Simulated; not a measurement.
All-electron atom: Lr II in [Rn] 5f14 7s2. Calculated with a radial shooting solver on a logarithmic mesh with Libxc functionals: scalar-relativistic Kohn-Sham, PBEsol, spin-polarised, spherical densities, finite nucleus; Fermi nuclear charge, rms radius 5.95 fm (estimated from 0.836 A^(1/3) + 0.57 fm).

X-ray form factor f0, the Fourier transform of the density (f0(0) = 102):

sin(theta)/lambda (1/angstrom)  f0 (electrons)
0.05                                   100.762
0.1                                     97.522
0.15                                    93.201
0.2                                     88.459
0.25                                    83.619
0.3                                     78.854
0.4                                     70.039
0.5                                     62.579
0.6                                     56.453
0.8                                     47.165
1                                       40.458
1.25                                    34.182
1.5                                     29.177
2                                       21.374

The run behind this took 0.53 s of wall time on one thread (processor not recorded).
